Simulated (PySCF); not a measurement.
B3LYP has the VWN-RPA correlation part, as in Gaussian. 

All values below come from B3LYP-D3(BJ)/def2-TZVP (PySCF).

```python
import json, numpy as np
from pyscf import gto, dft
from fastk import lowrank_exchange
atoms = """
O     -0.396297     1.725370     0.224701
Ga     0.000014     0.000004    -0.000034
O     -1.307069    -1.193397    -0.227631
O      1.703381    -0.531982     0.002851
H      0.380182     2.283208     0.338711
H     -2.186938    -0.802616    -0.212730
H      1.806727    -1.480588    -0.125868
"""
def scf(charge, spin, dm0=None):
    mol = gto.M(atom=atoms, basis='def2-tzvp', ecp={}, charge=charge, spin=spin, verbose=4, max_memory=5040)
    mf = dft.KS(mol, xc='b3lyp').density_fit(auxbasis="def2-universal-jkfit")
    mf.disp = 'd3bj'
    mf.grids.level = 3
    mf.conv_tol = 1e-8
    mf.max_cycle = 60
    mf.kernel(dm0)
    if not mf.converged:
        mf = mf.newton().run(mf.mo_coeff, mf.mo_occ).undo_soscf()
    return mf
mf = scf(0, 0)
lowrank_exchange(mf)  # same exchange matrices as the stock routine, built faster for response steps
e, occ = np.ravel(mf.mo_energy), np.ravel(mf.mo_occ)
ev = 27.211386245988
occupied, empty = np.sort(e[occ > 0]) * ev, np.sort(e[occ == 0]) * ev
print("highest occupied levels (eV):", np.round(occupied[-6:], 3))
print("lowest empty levels (eV):", np.round(empty[:6], 3))
res = dict(converged=bool(mf.converged), energy=mf.e_tot, dispersion=float(mf.get_dispersion()) if mf.do_disp() else 0.0, nlc=bool(mf.do_nlc()), nao=mf.mol.nao, cycles=mf.cycles,
           occupied=occupied[-8:].tolist(), empty=empty[:8].tolist(), dipole=mf.dip_moment().tolist(), s2=float(mf.spin_square()[0]),
           mulliken=mf.mulliken_pop(verbose=3)[1].tolist(), meta_lowdin=mf.mulliken_meta(verbose=3)[1].tolist())
mf.grids = dft.gen_grid.Grids(mf.mol).set(level=1).build()  # coarser grid for the response steps
for singlet, n in ((True, 6), (False, 3)):
    td = mf.TDA(); td.singlet = singlet; td.nstates = n; td.conv_tol = 1e-4; td.kernel(); td.analyze(verbose=3)
    res["singlets" if singlet else "triplets"] = dict(e=(td.e * ev).tolist(), converged=np.ravel(td.converged).tolist(), f=td.oscillator_strength().tolist() if singlet else None)
dm = mf.make_rdm1()
res["vertical"] = []
for charge, spin in [(1, 1)]:
    ion = scf(charge, spin, np.array([dm / 2, dm / 2]) if dm.ndim == 2 else dm.sum(0))
    res["vertical"].append(dict(charge=charge, spin=spin, energy=ion.e_tot, converged=bool(ion.converged), s2=float(ion.spin_square()[0]), homo=float(np.ravel(ion.mo_energy)[np.ravel(ion.mo_occ) > 0].max() * ev)))
json.dump(res, open("result.json", "w"))
```

Output (fastk is a local helper that only speeds up exchange builds; the second block of atomic charges is the meta-Löwdin one):

```
nuclear repulsion = 295.428074478169
number of shells = 61
number of NR pGTOs = 262
number of NR cGTOs = 159
basis = def2-tzvp
ecp = {}

******** <class 'pyscf.df.df_jk.DFRKS'> ********
method = DFRKS
initial guess = minao
damping factor = 0
level_shift factor = 0
DIIS = <class 'pyscf.scf.diis.CDIIS'>
diis_start_cycle = 1
diis_space = 8
diis_damp = 0
SCF conv_tol = 1e-08
SCF conv_tol_grad = None
SCF max_cycles = 60
direct_scf = False
XC library pyscf.dft.libxc version 7.1.2
    S. Lehtola, C. Steigemann, M. J. T. Oliveira, and M. A. L. Marques,  SoftwareX 7, 1–5 (2018)
XC functionals = b3lyp
    P. J. Stephens, F. J. Devlin, C. F. Chabalowski, and M. J. Frisch,  J. Phys. Chem. 98, 11623 (1994)
radial grids:
    Treutler-Ahlrichs [JCP 102, 346 (1995); DOI:10.1063/1.469408] (M4) radial grids

becke partition: Becke, JCP 88, 2547 (1988); DOI:10.1063/1.454033
grids dens level: 3
symmetrized grids: False
small_rho_cutoff = 0
Initial guess from minao.
tot grids = 92576
******** <class 'pyscf.df.df.DF'> ********
auxbasis = def2-universal-jkfit
Calc dispersion correction with DFTD3.
Parameters: xc=b3lyp, version=d3bj, atm=False
init E= -2152.20897017607
  HOMO = -0.433168947964918  LUMO = -0.114858433360901  gap/eV = 8.66167
cycle= 1 E= -2152.18750390101  delta_E= 0.0215  |g|= 1.61  |ddm|= 2.19
  HOMO = -0.141220129039431  LUMO = 0.000945122474732329  gap/eV = 3.86851
cycle= 2 E= -2151.07516497821  delta_E= 1.11  |g|= 2.97  |ddm|= 2.24
  HOMO = -0.328724755807835  LUMO = -0.0520349911273854  gap/eV = 7.52911
cycle= 3 E= -2152.58046757003  delta_E= -1.51  |g|= 0.144  |ddm|= 1.61
  HOMO = -0.315448057938979  LUMO = -0.0498847178316666  gap/eV = 7.22635
cycle= 4 E= -2152.58396308905  delta_E= -0.0035  |g|= 0.0837  |ddm|= 0.126
  HOMO = -0.318937795419393  LUMO = -0.0503996679823047  gap/eV = 7.30729
cycle= 5 E= -2152.58465869007  delta_E= -0.000696  |g|= 0.0142  |ddm|= 0.0363
  HOMO = -0.318146131678786  LUMO = -0.0493464137435708  gap/eV = 7.31441
cycle= 6 E= -2152.5846868503  delta_E= -2.82e-05  |g|= 0.00274  |ddm|= 0.0116
  HOMO = -0.318515541040454  LUMO = -0.0495899079493256  gap/eV = 7.31784
cycle= 7 E= -2152.58468806793  delta_E= -1.22e-06  |g|= 0.000283  |ddm|= 0.00158
  HOMO = -0.318515087797264  LUMO = -0.0495699693585507  gap/eV = 7.31837
cycle= 8 E= -2152.58468808257  delta_E= -1.46e-08  |g|= 4.14e-05  |ddm|= 0.000225
  HOMO = -0.318515455188726  LUMO = -0.0495728810311604  gap/eV = 7.31830
cycle= 9 E= -2152.58468808279  delta_E= -2.2e-10  |g|= 2.7e-05  |ddm|= 3.9e-05
  HOMO = -0.318512959413159  LUMO = -0.0495725155814455  gap/eV = 7.31824
Extra cycle  E= -2152.58468808236  delta_E= 4.28e-10  |g|= 5.59e-05  |ddm|= 3.97e-05
converged SCF energy = -2152.58468808236
highest occupied levels (eV): [-10.3    -9.509  -9.375  -9.375  -8.667  -8.667]
lowest empty levels (eV): [-1.349  0.004  1.043  1.043  2.094  3.627]
Calc dispersion correction with DFTD3.
Parameters: xc=b3lyp, version=d3bj, atm=False
Dipole moment(X, Y, Z, Debye):  0.00010, -0.00006,  0.00024
 ** Mulliken atomic charges  **
charge of    0O =     -0.54579
charge of    1Ga =      0.69251
charge of    2O =     -0.54576
charge of    3O =     -0.54577
charge of    4H =      0.31494
charge of    5H =      0.31494
charge of    6H =      0.31494
 ** Mulliken atomic charges  **
charge of    0O =     -0.71581
charge of    1Ga =      1.10860
charge of    2O =     -0.71578
charge of    3O =     -0.71578
charge of    4H =      0.34626
charge of    5H =      0.34626
charge of    6H =      0.34626
tot grids = 30376

******** <class 'pyscf.tdscf.rks.TDA'> for <class 'pyscf.df.df_jk.DFRKS'> ********
nstates = 6 singlet
deg_eia_thresh = 1.000e-03
wfnsym = None
conv_tol = 0.0001
eigh lindep = 1e-12
eigh level_shift = 0
eigh max_cycle = 100

Excitation energies (eV)
[6.0440699  6.04428037 6.99302149 6.99317762 7.08876835 7.74972264]

** Singlet excitation energies and oscillator strengths **
Excited State   1:      6.04407 eV    205.13 nm  f=0.0000
Excited State   2:      6.04428 eV    205.13 nm  f=0.0000
Excited State   3:      6.99302 eV    177.30 nm  f=0.0582
Excited State   4:      6.99318 eV    177.29 nm  f=0.0582
Excited State   5:      7.08877 eV    174.90 nm  f=0.1197
Excited State   6:      7.74972 eV    159.99 nm  f=0.0000

******** <class 'pyscf.tdscf.rks.TDA'> for <class 'pyscf.df.df_jk.DFRKS'> ********
nstates = 3 triplet
deg_eia_thresh = 1.000e-03
wfnsym = None
conv_tol = 0.0001
eigh lindep = 1e-12
eigh level_shift = 0
eigh max_cycle = 100

Excitation energies (eV)
[5.66444538 5.66466982 6.29684265]

** Triplet excitation energies and oscillator strengths **
Excited State   1:      5.66445 eV    218.88 nm  f=0.0000
Excited State   2:      5.66467 eV    218.87 nm  f=0.0000
Excited State   3:      6.29684 eV    196.90 nm  f=0.0000

nuclear repulsion = 295.428074478169
number of shells = 61
number of NR pGTOs = 262
number of NR cGTOs = 159
basis = def2-tzvp
ecp = {}

******** <class 'pyscf.df.df_jk.DFUKS'> ********
method = DFUKS
initial guess = minao
damping factor = 0
level_shift factor = 0
DIIS = <class 'pyscf.scf.diis.CDIIS'>
diis_start_cycle = 1
diis_space = 8
diis_damp = 0
SCF conv_tol = 1e-08
SCF conv_tol_grad = None
SCF max_cycles = 60
direct_scf = False
number electrons alpha = 29  beta = 28
XC library pyscf.dft.libxc version 7.1.2
    S. Lehtola, C. Steigemann, M. J. T. Oliveira, and M. A. L. Marques,  SoftwareX 7, 1–5 (2018)
XC functionals = b3lyp
    P. J. Stephens, F. J. Devlin, C. F. Chabalowski, and M. J. Frisch,  J. Phys. Chem. 98, 11623 (1994)
radial grids:
    Treutler-Ahlrichs [JCP 102, 346 (1995); DOI:10.1063/1.469408] (M4) radial grids

becke partition: Becke, JCP 88, 2547 (1988); DOI:10.1063/1.454033
grids dens level: 3
symmetrized grids: False
small_rho_cutoff = 0
tot grids = 92576
******** <class 'pyscf.df.df.DF'> ********
auxbasis = def2-universal-jkfit
Calc dispersion correction with DFTD3.
Parameters: xc=b3lyp, version=d3bj, atm=False
init E= -2152.58468808236
  alpha nocc = 29  HOMO = -0.318510340976485  LUMO = -0.0495728503615354

WARN: beta  nocc = 28  HOMO -0.318524103632884 >= LUMO -0.318510340976484

WARN: HOMO -0.318510340976485 >= LUMO -0.318510340976484

cycle= 1 E= -2152.10633092521  delta_E= 0.478  |g|= 0.374  |ddm|= 0.483
  alpha nocc = 29  HOMO = -0.564470397512082  LUMO = -0.322165196906795
  beta  nocc = 28  HOMO = -0.570542000217004  LUMO = -0.539362966371103
  HOMO = -0.564470397512  LUMO = -0.539362966371  gap/eV = 0.68321
cycle= 2 E= -2151.72817923942  delta_E= 0.378  |g|= 1.03  |ddm|= 0.811
  alpha nocc = 29  HOMO = -0.569553911370616  LUMO = -0.298395222368477
  beta  nocc = 28  HOMO = -0.571568941736102  LUMO = -0.526065156163156
  HOMO = -0.569553911371  LUMO = -0.526065156163  gap/eV = 1.18339
cycle= 3 E= -2151.99456963864  delta_E= -0.266  |g|= 0.624  |ddm|= 0.759
  alpha nocc = 29  HOMO = -0.605573397040214  LUMO = -0.290735353619617
  beta  nocc = 28  HOMO = -0.551849618893504  LUMO = -0.528712546298092
  HOMO = -0.551849618894  LUMO = -0.528712546298  gap/eV = 0.62959
cycle= 4 E= -2152.13781595431  delta_E= -0.143  |g|= 0.291  |ddm|= 0.593
  alpha nocc = 29  HOMO = -0.580883898217921  LUMO = -0.280261380583404
  beta  nocc = 28  HOMO = -0.523326284942686  LUMO = -0.515847258102836
  HOMO = -0.523326284943  LUMO = -0.515847258103  gap/eV = 0.20351
cycle= 5 E= -2152.16052274074  delta_E= -0.0227  |g|= 0.168  |ddm|= 0.192
  alpha nocc = 29  HOMO = -0.588019304904669  LUMO = -0.276949232298513
  beta  nocc = 28  HOMO = -0.529695518706937  LUMO = -0.509152451488972
  HOMO = -0.529695518707  LUMO = -0.509152451489  gap/eV = 0.55901
cycle= 6 E= -2152.17258174663  delta_E= -0.0121  |g|= 0.0575  |ddm|= 0.181
  alpha nocc = 29  HOMO = -0.583968882422337  LUMO = -0.27529215928206
  beta  nocc = 28  HOMO = -0.527619395153199  LUMO = -0.502456766659588
  HOMO = -0.527619395153  LUMO = -0.50245676666  gap/eV = 0.68471
cycle= 7 E= -2152.17401852374  delta_E= -0.00144  |g|= 0.0192  |ddm|= 0.0395
  alpha nocc = 29  HOMO = -0.585537943008591  LUMO = -0.275476887546127
  beta  nocc = 28  HOMO = -0.528438409235195  LUMO = -0.50211792089037
  HOMO = -0.528438409235  LUMO = -0.50211792089  gap/eV = 0.71622
cycle= 8 E= -2152.17415877519  delta_E= -0.00014  |g|= 0.00826  |ddm|= 0.00858
  alpha nocc = 29  HOMO = -0.586460226203021  LUMO = -0.27574527732699
  beta  nocc = 28  HOMO = -0.528745818543789  LUMO = -0.502057694047756
  HOMO = -0.528745818544  LUMO = -0.502057694048  gap/eV = 0.72622
cycle= 9 E= -2152.17417296192  delta_E= -1.42e-05  |g|= 0.00622  |ddm|= 0.00444
  alpha nocc = 29  HOMO = -0.586477788163739  LUMO = -0.275697608189688
  beta  nocc = 28  HOMO = -0.528483313698992  LUMO = -0.502022983131752
  HOMO = -0.528483313699  LUMO = -0.502022983132  gap/eV = 0.72002
cycle= 10 E= -2152.17417566068  delta_E= -2.7e-06  |g|= 0.00574  |ddm|= 0.00267
  alpha nocc = 29  HOMO = -0.586492890748638  LUMO = -0.275705647823777
  beta  nocc = 28  HOMO = -0.528395393055168  LUMO = -0.501990297851939
  HOMO = -0.528395393055  LUMO = -0.501990297852  gap/eV = 0.71852
cycle= 11 E= -2152.17418594881  delta_E= -1.03e-05  |g|= 0.00326  |ddm|= 0.00168
  alpha nocc = 29  HOMO = -0.586510786405359  LUMO = -0.275694272639782
  beta  nocc = 28  HOMO = -0.52838044977706  LUMO = -0.50196421246294
  HOMO = -0.528380449777  LUMO = -0.501964212463  gap/eV = 0.71882
cycle= 12 E= -2152.17418933013  delta_E= -3.38e-06  |g|= 0.00179  |ddm|= 0.00105
  alpha nocc = 29  HOMO = -0.586527083884352  LUMO = -0.275728416547622
  beta  nocc = 28  HOMO = -0.52841419813996  LUMO = -0.502011598977575
  HOMO = -0.52841419814  LUMO = -0.502011598978  gap/eV = 0.71845
cycle= 13 E= -2152.17419074071  delta_E= -1.41e-06  |g|= 0.000482  |ddm|= 0.00144
  alpha nocc = 29  HOMO = -0.586563953480857  LUMO = -0.27572382386699
  beta  nocc = 28  HOMO = -0.528433351331857  LUMO = -0.501995541999239
  HOMO = -0.528433351332  LUMO = -0.501995541999  gap/eV = 0.71941
cycle= 14 E= -2152.17419080144  delta_E= -6.07e-08  |g|= 0.000329  |ddm|= 0.000315
  alpha nocc = 29  HOMO = -0.58658096184206  LUMO = -0.275724145322982
  beta  nocc = 28  HOMO = -0.528436059634371  LUMO = -0.501993609835192
  HOMO = -0.528436059634  LUMO = -0.501993609835  gap/eV = 0.71954
cycle= 15 E= -2152.17419084716  delta_E= -4.57e-08  |g|= 0.000104  |ddm|= 0.000308
  alpha nocc = 29  HOMO = -0.586589287665644  LUMO = -0.27572577350292
  beta  nocc = 28  HOMO = -0.528436988720897  LUMO = -0.501993658627464
  HOMO = -0.528436988721  LUMO = -0.501993658627  gap/eV = 0.71956
cycle= 16 E= -2152.17419085171  delta_E= -4.55e-09  |g|= 3.22e-05  |ddm|= 5.29e-05
  alpha nocc = 29  HOMO = -0.586600231686756  LUMO = -0.275724593913729
  beta  nocc = 28  HOMO = -0.528443280036327  LUMO = -0.501990779773505
  HOMO = -0.528443280036  LUMO = -0.501990779774  gap/eV = 0.71981
Extra cycle  E= -2152.1741908346  delta_E= 1.71e-08  |g|= 0.000194  |ddm|= 0.00016
converged SCF energy = -2152.1741908346  <S^2> = 0.76224093  2S+1 = 2.0122037
```

Cost: roughly 2.4 core-minutes.
